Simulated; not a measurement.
Input (CCSD(T)/6-31G):

Input:
```yaml
crystal:
  periodic: [false, false, false]
  atoms:
    - {symbol: Si, position_ang: [-1.43846753, -0.24763310, 0.54742865]}
    - {symbol: Ge, position_ang: [0.73492862, 0.11446010, -0.32684864]}
    - {symbol: H, position_ang: [-1.96090942, -0.03616755, 1.92507539]}
    - {symbol: H, position_ang: [-2.57244740, -0.76158709, -0.26764062]}
    - {symbol: H, position_ang: [1.15418640, 0.60189491, 1.13772066]}
basis:
  gaussian:
    orbitals: 6-31G
magnetization: {spin_polarized: true, initial_magnetization: 1}
correlation: {method: ccsd_t, electrons: outside_noble_gas}
```

Output:

```
Functional definition: HF
integrals: 0.03 GiB planned
486 factors; integrals over basis functions are off by at most 3.5e-4 eV
mean field: 0.16 GiB planned
mean field evaluation 1: about -64370.0881 eV, gradient 5.8e0 eV
mean field evaluation 2: about -64370.1602 eV, gradient 5.9e0 eV
mean field evaluation 4: about -64370.6501 eV, gradient 7.7e-1 eV
mean field evaluation 8: about -64370.6963 eV, gradient 1.8e-1 eV
mean field evaluation 16: about -64370.0880 eV, gradient 5.8e0 eV
mean field evaluation 32: about -64369.9748 eV, gradient 3.8e0 eV
mean field evaluation 64: about -64369.3144 eV, gradient 3.2e-3 eV
mean field evaluation 96: about -64367.5630 eV, gradient 2.0e-1 eV
mean field evaluation 128: about -64367.5522 eV, gradient 2.6e-3 eV
mean field -64370.69815079 eV, -2365.5795250154 hartree, gradient 1.2e-6 eV, S^2 0.761233; 5 other end points of the search recorded, 0 dependent functions left out
determinant -64370.69815079 eV, -2365.5795250154 hartree, with singles and doubles -64373.98557946 eV, -2365.7003357904 hartree
determinant -64369.31440807 eV, -2365.5286734082 hartree, with singles and doubles -64373.00596719 eV, -2365.6643357035 hartree
determinant -64368.20970513 eV, -2365.4880763238 hartree, with singles and doubles -64371.49772806 eV, -2365.6089089379 hartree
determinant -64367.56266041 eV, -2365.4642978689 hartree, with singles and doubles -64371.07178280 eV, -2365.5932557384 hartree
19 core orbitals not correlated
reference -64370.69815079 eV, -2365.5795250154 hartree; 6, 5 occupied and 23, 24 virtual orbitals, 486 factors
second order -2.44040070 eV of doubles, -0.00000000 eV of singles
coupled cluster: 0.07 GiB planned
cycle   1  -3.28722710 eV  change    2.0e-4 eV  update   7.0e-4
cycle   2  -3.28695444 eV  change    2.7e-4 eV  update   4.6e-4
cycle   3  -3.28687602 eV  change    7.8e-5 eV  update   1.8e-4
cycle   4  -3.28687687 eV  change   -8.5e-7 eV  update   8.3e-5
cycle   5  -3.28694416 eV  change   -6.7e-5 eV  update   2.2e-5
cycle   6  -3.28696366 eV  change   -1.9e-5 eV  update   5.9e-6
cycle   7  -3.28696643 eV  change   -2.8e-6 eV  update   2.3e-6
perturbative correction -0.06982473 eV, -0.0025660115 hartree
Total energy: -64374.05494195 eV, -2365.7028848152 hartree
```

It need not be the lowest isomer of its formula.
